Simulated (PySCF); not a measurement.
## A survey of $^{29}$Si NMR shifts

All values are calculated (PySCF 2.14): NMR shieldings at PBE0/pcSseg-1/GIAO, coordinates at the GFN2-xTB level. In vacuum, non-relativistic, a single conformation, one averaged value for each set of equivalent atoms.

Shieldings were converted by a linear fit to measured shifts: $^{29}$Si (scatter 8.9 ppm rms, 25.8 ppm with the 6 outliers that the fit left out vs TMS, solution or neat liquid). A few per cent of atoms miss by over 2 rms, more outside the fitted compound classes.

Question: Give the $^{29}$Si shifts of `C[SiH2]P1CCC(=O)CC1`.

Answer: 
```json
{"compound": "C[SiH2]P1CCC(=O)CC1", "environment": "silicon bonded to C, P, 2 H", "δ (ppm)": "-38.5"}
```

Question: Order these by $^{29}$Si shift, lowest first.
A. C#C[SiH2][C@H](C)/C(C#N)=C/F
B. CC#CC[SiH2]/N=C(\C)C#N
C. CS[Si](C)(SC)SC

Answer: A (-55.8 ppm, silicon bonded to 2 C, 2 H), B (-46.2 ppm, silicon bonded to C, N, 2 H), C (38.9 ppm, silicon bonded to C, 3 S).

Run times: 4 timed runs behind this (PBE0/pcSseg-1 NMR shielding; inputs of 18 to 22 atoms) took 21 s to 2.4 min of wall time each, on one thread of AMD EPYC 9R45 or Arm Neoverse V1 (where recorded). Some hosts were shared with other jobs.
